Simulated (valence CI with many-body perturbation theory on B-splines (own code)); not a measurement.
## W IV: calculated level list

Method: configuration interaction combined with many-body perturbation theory (CI+MBPT): three valence electrons over a frozen Dirac-Fock core [Xe] 4f14, a basis of 9 s, 9 p, 10 d, 8 f, 5 g, 3 h, 1 i functions for each j, with the one-electron correlation potential Σ1 (screened to all orders), the two-electron term Σ2, the three-electron term Σ3, Breit, model QED; selected single and double excitations, second order for the rest, scaled by the run's own slope (own B-spline code, finite nucleus).

Set against measurement, 53 firmly paired levels are off by 1247 cm⁻¹ on average, the worst by 2882. With 11 doubtful pairs counted in, the figures over all 64 are 1259 and 2882. The measured levels come from a selection out of J. Phys. B 45, 035001 (2012).

Levels 46 to 65 of 65, with energies above the lowest level, 5d3 4F_3/2. "Leading %" is the weight of the configuration and term that name the level; weights of strongly mixed levels are sums over their largest components and can fall short, so below about 35 % the name and the second component can differ from the true leading terms, or belong to a minority configuration. Lifetimes count E1, E2, E3, M1 and M2 decay at the calculated energies, and are blank where another channel may lead or the interval is too uncertain; long ones can be off by a factor of two.

| No. | Configuration | Term | J | E (eV) | Leading % | Lifetime | Second component | g |
| --- | --- | --- | --- | --- | --- | --- | --- | --- |
| 46 | 5d2 6p | 4F° | 7/2 | 12.582 | 46 | 516 ps | 22 % 5d2 6p 4D° | 1.209 |
| 47 | 5d2 6p | 4D° | 3/2 | 12.616 | 36 | 437 ps | 26 % 5d2 6p 2P° | 1.199 |
| 48 | 5d2 6p | 2S° | 1/2 | 12.728 | 46 | 473 ps | 26 % 5d2 6p 4D° | 1.614 |
| 49 | 5d2 6p | 2F° | 7/2 | 12.882 | 29 | 401 ps | 25 % 5d2 6p 4D° | 1.147 |
| 50 | 5d2 6p | 4D° | 5/2 | 12.942 | 54 | 350 ps | 18 % 5d2 6p 2F° | 1.197 |
| 51 | 5d2 6p | 4D° | 1/2 | 13.058 | 81 | 708 ps | 12 % 5d2 6p 2P° | 0.155 |
| 52 | 5d2 6p | 4D° | 3/2 | 13.065 | 45 | 420 ps | 21 % 5d2 6p 4S° | 1.371 |
| 53 | 5d2 6p | 4G° | 9/2 | 13.196 | 46 | 576 ps | 26 % 5d2 6p 2G° | 1.182 |
| 54 | 5d2 6p | 2G° | 7/2 | 13.370 | 51 | 472 ps | 33 % 5d2 6p 4F° | 1.041 |
| 55 | 5d2 6p | 2F° | 5/2 | 13.390 | 39 | 579 ps | 26 % 5d2 6p 2D° | 1.066 |
| 56 | 5d2 6p | 2F° | 7/2 | 13.665 | 62 | 543 ps | 11 % 5d2 6p 4D° | 1.166 |
| 57 | 5d2 6p | 4D° | 3/2 | 13.681 | 71 | 577 ps | 19 % 5d2 6p 2D° | 1.102 |
| 58 | 5d2 6p | 4G° | 11/2 | 13.688 | 94 | 829 ps | 5 % 5d2 6p 2H° | 1.264 |
| 59 | 5d2 6p | 4S° | 3/2 | 13.804 | 50 | 446 ps | 18 % 5d2 6p 2D° | 1.548 |
| 60 | 5d2 6p | 2H° | 9/2 | 13.833 | 41 | 535 ps | 40 % 5d2 6p 4F° | 1.117 |
| 61 | 5d2 6p | 2F° | 5/2 | 13.873 | 56 | 354 ps | 25 % 5d2 6p 4D° | 1.046 |
| 62 | 5d2 6p | 2G° | 7/2 | 13.960 | 54 | 312 ps | 27 % 5d2 6p 4D° | 1.089 |
| 63 | 5d2 6p | 2P° | 1/2 | 14.183 | 43 | 415 ps | 35 % 5d2 6p 4P° | 1.438 |
| 64 | 5d2 6p | 4D° | 5/2 | 14.265 | 46 | 547 ps | 27 % 5d2 6p 2D° | 1.270 |
| 65 | 5d2 6p | 4P° | 3/2 | 14.287 | 57 | 473 ps | 19 % 5d2 6p 2P° | 1.521 |

Names give the largest LS component (configuration and term), which can be under half, so a name can repeat, a term be missing and a line seem to break the LS rules; names also repeat where a configuration has a term twice.

Where two levels of one J and parity lie close, their mixing, g and order are uncertain.

A search for close pairs with matching labels leaves over some of the measured levels. Their partners were chosen among the remaining computed levels of the same J and parity, by name and nearness together, and the table shows the pairs that fall among the levels above. Energies are in cm⁻¹ above the measured ground level. Weight is the share of the computed level that has the source's configuration and term, or its configuration where the label shows no term; it is summed over the four largest components and can fall short. A dash means that none of the four has the name.

| No. | Label in the source | J | Measured | Computed | Difference | Weight % | Pairing |
| --- | --- | --- | --- | --- | --- | --- | --- |
| 47 | 5d2(1D) 6p 2D° | 3/2 | 99867.2 | 101757.9 | +1891 | 10 | by weight and nearness; doubtful: the computed level leads with another term; another computed level of its J and parity would differ by only +1334 |
| 53 | 5d2(3F) 6p 4F° | 9/2 | 105263.4 | 106429.2 | +1166 | 22 | by weight and nearness; doubtful: the computed level leads with another term |
| 56 | 5d2(1G) 6p 2G° | 7/2 | 108872.0 | 110216.2 | +1344 | – | by nearness; doubtful: the computed level leads with another term |

Time and hardware: the calculation behind this took 3.1 min of wall time on one thread of Intel Xeon at 2.3 GHz. The host was shared, so the time is rough.
